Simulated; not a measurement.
The numbers below are computed, except where a source is named.
All-electron atom: Ts in [Rn] 5f14 6d9 7s2 7p6 (a chosen configuration; the ground configuration is not known).

Level of theory: non-relativistic Kohn-Sham, r2SCAN, spin-polarised, spherical densities, point nucleus; open shells are filled with parallel spins first (spin-orbit coupling, left out, can overturn this in heavy ions); meta-GGA in the generalised Kohn-Sham scheme; relativity is left out, which matters for an element this heavy (a radial shooting solver on a logarithmic mesh with Libxc functionals).

Energy parts (hartree):
total: -45405.0857
kinetic: 45398.0890
electron-nucleus: -107431.4649
Hartree: 17271.1726
exchange-correlation: -642.8824

Orbitals (lengths in bohr, moments of r in powers of bohr; <r^-3> diverges for s and p1/2):
1s up: occ. 1; eigenvalue (hartree) -6086.590; <1/r> 116.4; <r^4> 1.244e-07; <r> 0.01291
1s down: occ. 1; eigenvalue (hartree) -6086.590; <1/r> 116.4; <r^4> 1.244e-07; <r> 0.01291
2s up: occ. 1; eigenvalue (hartree) -1111.073; <1/r> 27.89; <r^4> 0.00001875; <r> 0.05355
2s down: occ. 1; eigenvalue (hartree) -1111.068; <1/r> 27.89; <r^4> 0.00001875; <r> 0.05355
2p up: occ. 3; eigenvalue (hartree) -1082.945; <1/r> 27.94; <r^-3> 59510; <r^4> 0.00001147; <r> 0.04504
2p down: occ. 3; eigenvalue (hartree) -1082.941; <1/r> 27.94; <r^-3> 59510; <r^4> 0.00001147; <r> 0.04504
3s up: occ. 1; eigenvalue (hartree) -305.3044; <1/r> 11.22; <r^4> 0.0005603; <r> 0.1309
3s down: occ. 1; eigenvalue (hartree) -305.3031; <1/r> 11.22; <r^4> 0.0005603; <r> 0.1309
3p up: occ. 3; eigenvalue (hartree) -290.8504; <1/r> 11.20; <r^-3> 14170; <r^4> 0.0004752; <r> 0.1235
3p down: occ. 3; eigenvalue (hartree) -290.8491; <1/r> 11.20; <r^-3> 14170; <r^4> 0.0004751; <r> 0.1235
3d up: occ. 5; eigenvalue (hartree) -263.8448; <1/r> 11.17; <r^-3> 2639; <r^4> 0.0002894; <r> 0.1061
3d down: occ. 5; eigenvalue (hartree) -263.8421; <1/r> 11.17; <r^-3> 2639; <r^4> 0.0002894; <r> 0.1061
4s up: occ. 1; eigenvalue (hartree) -89.42119; <1/r> 5.337; <r^4> 0.009121; <r> 0.2680
4s down: occ. 1; eigenvalue (hartree) -89.42009; <1/r> 5.337; <r^4> 0.009120; <r> 0.2680
4p up: occ. 3; eigenvalue (hartree) -82.18920; <1/r> 5.269; <r^-3> 4113; <r^4> 0.008958; <r> 0.2647
4p down: occ. 3; eigenvalue (hartree) -82.18759; <1/r> 5.269; <r^-3> 4113; <r^4> 0.008957; <r> 0.2647
4d up: occ. 5; eigenvalue (hartree) -68.59105; <1/r> 5.145; <r^-3> 723.9; <r^4> 0.008320; <r> 0.2554
4d down: occ. 5; eigenvalue (hartree) -68.58827; <1/r> 5.145; <r^-3> 723.9; <r^4> 0.008319; <r> 0.2554
4f up: occ. 7; eigenvalue (hartree) -49.44139; <1/r> 4.975; <r^-3> 208.5; <r^4> 0.006436; <r> 0.2336
4f down: occ. 7; eigenvalue (hartree) -49.43844; <1/r> 4.975; <r^-3> 208.5; <r^4> 0.006436; <r> 0.2336
5s up: occ. 1; eigenvalue (hartree) -23.79406; <1/r> 2.666; <r^4> 0.1221; <r> 0.5174
5s down: occ. 1; eigenvalue (hartree) -23.78970; <1/r> 2.666; <r^4> 0.1221; <r> 0.5174
5p up: occ. 3; eigenvalue (hartree) -20.51936; <1/r> 2.587; <r^-3> 1194; <r^4> 0.1346; <r> 0.5273
5p down: occ. 3; eigenvalue (hartree) -20.51499; <1/r> 2.587; <r^-3> 1193; <r^4> 0.1346; <r> 0.5274
5d up: occ. 5; eigenvalue (hartree) -14.52765; <1/r> 2.424; <r^-3> 191.9; <r^4> 0.1675; <r> 0.5499
5d down: occ. 5; eigenvalue (hartree) -14.52289; <1/r> 2.424; <r^-3> 191.8; <r^4> 0.1674; <r> 0.5499
5f up: occ. 7; eigenvalue (hartree) -6.71767; <1/r> 2.132; <r^-3> 44.74; <r^4> 0.2730; <r> 0.6024
5f down: occ. 7; eigenvalue (hartree) -6.71136; <1/r> 2.133; <r^-3> 44.76; <r^4> 0.2720; <r> 0.6021
6s up: occ. 1; eigenvalue (hartree) -4.82215; <1/r> 1.264; <r^4> 1.974; <r> 1.039
6s down: occ. 1; eigenvalue (hartree) -4.78914; <1/r> 1.266; <r^4> 1.967; <r> 1.038
6p up: occ. 3; eigenvalue (hartree) -3.63168; <1/r> 1.183; <r^-3> 269.1; <r^4> 2.573; <r> 1.103
6p down: occ. 3; eigenvalue (hartree) -3.59680; <1/r> 1.185; <r^-3> 270.3; <r^4> 2.570; <r> 1.102
6d up: occ. 5; eigenvalue (hartree) -1.64422; <1/r> 0.9984; <r^-3> 34.07; <r^4> 5.316; <r> 1.293
6d down: occ. 4; eigenvalue (hartree) -1.60892; <1/r> 0.9977; <r^-3> 34.06; <r^4> 5.382; <r> 1.295
7s up: occ. 1; eigenvalue (hartree) -0.55979; <1/r> 0.5227; <r^4> 62.09; <r> 2.410
7s down: occ. 1; eigenvalue (hartree) -0.55291; <1/r> 0.5184; <r^4> 63.56; <r> 2.425
7p up: occ. 3; eigenvalue (hartree) -0.27778; <1/r> 0.4431; <r^-3> 33.85; <r^4> 124.9; <r> 2.824
7p down: occ. 3; eigenvalue (hartree) -0.27477; <1/r> 0.4399; <r^-3> 33.06; <r^4> 127.7; <r> 2.840

The highest occupied level is 7p down at -7.477 eV. The electron density at the nucleus is 1.165e+06 e/bohr^3. Spin moment in Bohr magnetons: 1. The spin density at the nucleus is 0.132 e/bohr^3 (1s -0.004, 2s -0.155, 3s -0.216, 4s 0.085, 5s 0.664, 6s -1.550, 7s 1.308).

Cost: the calculation behind this took 0.27 s on one thread (processor not recorded).
